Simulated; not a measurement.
The silicon ion Si2+, configuration [Ne] 3s2 (the NIST ground configuration). All-electron calculation, non-relativistic Kohn-Sham, TPSS, spin-polarised, spherical densities, point nucleus; meta-GGA in the generalised Kohn-Sham scheme. Program: a radial shooting solver on a logarithmic mesh with Libxc functionals.

Normalised radial functions P(r) = r R(r), r in bohr:

r             1s       2s       3s
0.005138  0.4859   0.1288   0.0401
0.007306  0.6703   0.1775   0.0552
0.01047   0.9191   0.2431   0.0756
0.01489   1.2287   0.3242   0.1008
0.02134   1.6097   0.4224   0.1313
0.03059   2.0287   0.5262   0.1634
0.04349   2.4121   0.6097   0.1890
0.06234   2.6662   0.6325   0.1950
0.08936   2.6402   0.5269   0.1599
0.1271    2.2509   0.2357   0.0655
0.1821    1.5410  -0.2679  -0.0950
0.259     0.7934  -0.8564  -0.2732
0.3712    0.2650  -1.3034  -0.3740
0.532     0.0494  -1.3336  -0.2696
0.7564    0.0043  -0.9579   0.0636
1.084     0.0001  -0.4455   0.5028
1.554     0.0000  -0.1209   0.7775
2.21      0.0000  -0.0175   0.6921
3.167     0.0000  -0.0008   0.3454
4.504     0.0000  0.0000   0.0914
6.455     0.0000  0.0000   0.0094

1s: eigenvalue -1810.2 eV, 0 radial nodes, <r> = 0.112 bohr, 90 % of the charge inside 0.199 bohr. 2s: eigenvalue -161.69 eV, 1 radial node at r = 0.153 bohr, <r> = 0.568 bohr, 90 % of the charge inside 0.893 bohr. 3s: eigenvalue -28.546 eV, 2 radial nodes at r = 0.149, 0.716 bohr, <r> = 1.96 bohr, 90 % of the charge inside 2.91 bohr.

Timing: the calculation behind this took 0.13 s of wall time on one thread (processor not recorded).
